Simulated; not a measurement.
Reactions of CH$_{4}$AlCl$_{2}$N, SMILES `C[NH][Al]([Cl])[Cl]`.

Gas-phase electronic energies from the program, PBE0-D4/def2-TZVP geometries. CCSD(T)/CBS is the MP2 limit (def2-TZVPP, def2-QZVPP) plus CCSD(T) − MP2 in def2-TZVPP, frozen cores. This one scheme is used for every species. Functionals use def2-TZVPP. def2 core potentials past Kr. For W outer-core shells are correlated without core-valence functions, which leaves a few kJ/mol of doubt a bond. Each species was taken in one conformer, which may not be the lowest.

```json
{"reaction": "`C[NH][Al]([Cl])[Cl]` + CH₃SH → `C[S][Al]([Cl])[Cl]` + CH₃NH₂", "B2PLYP (kcal/mol)": "-2.0", "ωB97X-V (kcal/mol)": "-2.3", "CCSD(T)/CBS(def2) (kcal/mol)": "-3.0"}
{"reaction": "`C[NH][Al]([Cl])[Cl]` + `CCNC` → `CC[N](C)[Al]([Cl])[Cl]` + CH₃NH₂", "B2PLYP (kcal/mol)": "1.8", "ωB97X-V (kcal/mol)": "1.2", "CCSD(T)/CBS(def2) (kcal/mol)": "0.7"}
{"reaction": "`C[NH][Al]([Cl])[Cl]` + `[O]=[W]([OH])([F])=[S]` → `C[O][W](=[O])([F])=[S]` + `[NH2][Al]([Cl])[Cl]`", "B2PLYP (kcal/mol)": "-1.4", "ωB97X-V (kcal/mol)": "-0.6", "CCSD(T)/CBS(def2) (kcal/mol)": "-0.6"}
{"reaction": "`C[NH][Al]([Cl])[Cl]` + `C1=CC1` → `CC1=CC1` + `[NH2][Al]([Cl])[Cl]`", "B2PLYP (kcal/mol)": "-15.8", "ωB97X-V (kcal/mol)": "-15.3", "CCSD(T)/CBS(def2) (kcal/mol)": "-15.5"}
{"reaction": "`C[NH][Al]([Cl])[Cl]` + `BO` → `B[O][Al]([Cl])[Cl]` + CH₃NH₂", "B2PLYP (kcal/mol)": "-8.2", "ωB97X-V (kcal/mol)": "-7.4", "CCSD(T)/CBS(def2) (kcal/mol)": "-7.6"}
```

Largest T1 diagnostic: 0.023, for `[O]=[W]([OH])([F])=[S]`.

Wall-clock times of runs on species here (5 to 15 atoms): PBE0-D4/def2-TZVPP single point (13 runs), 0.3 to 17 s each on 2 to 4 threads, plus one NVIDIA H100 GPU for one of the runs; PBE0-D4/def2-TZVP vibrational analysis (12 runs), 7.5 s to 4.3 min each on 2 to 4 threads. They ran on various AMD EPYC, Arm Neoverse and Intel Xeon processors (where recorded). Some hosts and some GPUs were shared, so the times are rough. The program was a development build.
